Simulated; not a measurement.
Results of a calculation; reference values are marked as such.
Q: Species: Cm+. Configuration: [Rn] 5f6.25 6d0.75 7s2 (fractional occupations, a model configuration). Level of theory: scalar-relativistic Kohn-Sham, SCAN, spin-unpolarised, spherical densities, finite nucleus; meta-GGA in the generalised Kohn-Sham scheme; Fermi nuclear charge, rms radius 5.8153 fm (a radial shooting solver on a logarithmic mesh with Libxc functionals). Some entries of the table are withheld. Estimate them.

| orbital | occ. | eigenvalue (eV) | <r> (bohr) | r(max) (bohr) |
|---|---|---|---|---|
| 1s | 2 | -128849.8 | 0.01280 | 0.007508 |
| 2s | 2 | -24544.55 | 0.05369 | 0.04516 |
| 2p | 6 | -20082.52 | 0.05064 | 0.03908 |
| 3s | 2 | -6311.184 | 0.1386 | 0.1281 |
| 3p | 6 | -5080.468 | 0.1438 | 0.1319 |
| 3d | 10 | -4076.795 | 0.1312 | 0.1083 |
| 4s | 2 | -1668.664 | 0.2987 | 0.2849 |
| 4p | 6 | -1265.979 | 0.3234 | 0.3062 |
| 4d | 10 | -882.3630 | 0.3349 | 0.3090 |
| 4f | 14 | -486.1137 | (1) | 0.2666 |
| 5s | 2 | -389.9443 | (2) | 0.5855 |
| 5p | 6 | -263.0085 | 0.6912 | 0.6524 |
| 5d | 10 | -134.2936 | (3) | 0.7292 |
| 6s | 2 | -66.5257 | 1.339 | 1.227 |
| 6p | 6 | -35.9893 | 1.659 | (4) |
| 5f | 6.25 | -17.5599 | 1.183 | (5) |
| 7s | 2 | -11.2439 | 3.346 | 2.980 |
| 6d | 0.75 | -9.7443 | 2.585 | 2.053 |

A: 
(1) 4f <r> (bohr): 0.3276
(2) 5s <r> (bohr): 0.6138
(3) 5d <r> (bohr): 0.8018
(4) 6p r(max) (bohr): 1.471
(5) 5f r(max) (bohr): 0.9155

Cost: the calculation behind this took 0.23 s (wall time) on one thread (processor not recorded).
